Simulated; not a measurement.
C3H5F3O, SMILES `COC(F)C(F)F`. Total charge 0; spin multiplicity 1. The geometry is a stationary point of PBE0-D4/def2-TZVP. It is one conformer, not always the lowest.

```xyz
12

C    -1.043   -0.564   -1.487
O    -0.818   -0.048   -0.187
C     0.496    0.092    0.135
F     1.094    1.080   -0.609
C     0.576    0.463    1.610
F     1.872    0.459    1.994
F     0.079    1.695    1.816
H    -0.523   -1.519   -1.620
H    -2.116   -0.721   -1.579
H    -0.710    0.141   -2.252
H     1.073   -0.827   -0.046
H     0.020   -0.253    2.224
```

Q: What is the dipole moment at r2SCAN/def2-TZVPP? (Best estimate.)

A: Computed: 3.30 D, with components (-1.19, -2.85, -1.17) D in this frame, pointing from negative to positive charge.

Q: And with PBE, B3LYP, ωB97M-V? (Estimate.)

A: The calculation gave: PBE 3.18 D, B3LYP 3.42 D, ωB97M-V 3.40 D.

Q: Give the Mulliken charges with r2SCAN, ωB97M-V, B3LYP in def2-TZVPP. (Estimate.)

A: Computed: 
```
atom  r2SCAN  ωB97M-V  B3LYP
  C1   -0.01    -0.19  -0.14
  O2   -0.29    -0.27  -0.29
  C3    0.29     0.21   0.26
  F4   -0.21    -0.20  -0.22
  C5    0.35     0.27   0.31
  F6   -0.20    -0.19  -0.20
  F7   -0.19    -0.18  -0.19
  H8    0.05     0.11   0.09
  H9    0.07     0.13   0.13
 H10    0.09     0.14   0.12
 H11    0.02     0.08   0.05
 H12    0.03     0.08   0.07
```

B3LYP here is the variant with VWN-RPA as its local correlation; programs differ in this.

Wall times of runs on this molecule (12 atoms): PBE0-D4/def2-TZVPP single point, 2.2 s; B97M-V/def2-TZVPP single point, 6.5 s; wB97M-V/def2-TZVPP single point, 7.5 s; PBE0-D4/def2-TZVP relaxation, 22 s; PBE0-D4/def2-TZVP vibrational analysis, 2.2 min. They ran on 8 threads of Arm Neoverse V2. The hosts were shared with other jobs. The program was a development build.
